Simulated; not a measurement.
Stepwise reaction of `C[S][Mg][S]C` with water, as a gas-phase model of exchange steps in deposition or etching. ΔE in kJ/mol; ΔG adds harmonic PBE0-D4 terms to CCSD(T)/CBS, at 1 bar.

Calculated with an electronic-structure code (gas phase, PBE0-D4/def2-TZVP geometries, no zero-point term in ΔE). CCSD(T)/CBS adds triple-zeta CCSD(T) − MP2 to the extrapolated MP2 energy (def2 sets, frozen cores). This one scheme is used for every species. Functionals use def2-TZVPP. B3LYP here is the variant with VWN-RPA as its local correlation; programs differ in this. For Mg outer-core shells are correlated without core-valence functions, which leaves a few kJ/mol of doubt a bond. Each species was taken in one conformer, which may not be the lowest.

```
step                                       reaction  PBE-D4  B3LYP-D4  ωB97M-V  CCSD(T)/CBS  ΔG(500 K)
   1  `C[S][Mg][S]C` + H₂O → `C[S][Mg][OH]` + CH₃SH     2.7      -6.4     -6.0         -2.8      -20.1
   2  `C[S][Mg][OH]` + H₂O → `[OH][Mg][OH]` + CH₃SH     2.6      -5.3     -4.1         -1.9       -8.1
```

(1) By hand: ΔE of the 2 steps together at CCSD(T)/CBS.

## Answers

(1) (-2.8) + (-1.9) = -4.7 kJ/mol, or -2.3 kJ/mol a step.

In ΔE the steps differ by no more than 0.9 kJ/mol. ΔG lies between -20.1 and -8.1 kJ/mol a step. PBE-D4 differs from CCSD(T)/CBS by 4.5 to 5.5 kJ/mol a step. Isolated molecules leave out the surface, adducts and barriers. Largest T1 diagnostic: 0.011.

Wall times of runs on species here (3 to 11 atoms): PBE-D4/def2-TZVPP single point (5 runs), 0.25 to 2.6 s each; B3LYP-D4/def2-TZVPP single point (5 runs), 0.25 to 4.3 s each; CCSD(T)/def2-TZVPP single point (5 runs), 0.3 to 97 s each; PBE0-D4/def2-TZVP vibrational analysis (5 runs), 0.8 to 98 s each. They ran on 2 to 4 threads of Arm Neoverse V1 or Intel Xeon 6975P-C (where recorded). Some hosts were shared with other jobs. The program was a development build.
